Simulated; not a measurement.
The gradient vanishes at this geometry of [Si(Me)2]+ (point group C2).

```xyz
9

Si     0.0023     0.3379    -0.8732
C      1.5958    -0.0058    -0.0359
H      1.7514     0.8050     0.6921
H      2.4433    -0.0289    -0.7216
H      1.5172    -0.9494     0.5176
C     -1.5960     0.0310    -0.0308
H     -1.7468    -1.0593    -0.0259
H     -2.4422     0.5011    -0.5326
H     -1.5251     0.3686     1.0104
```
Charge +1, spin multiplicity 2.

Question: Minimum or saddle, according to PBE0/def2-TZVP, unrestricted?

Answer: Minimum. Modes (cm⁻¹): 57, 61, 211, 574, 597, 665, 678, 803, 864, 1227, 1251, 1369 (the lowest ones). At this point <S²> = 0.75.
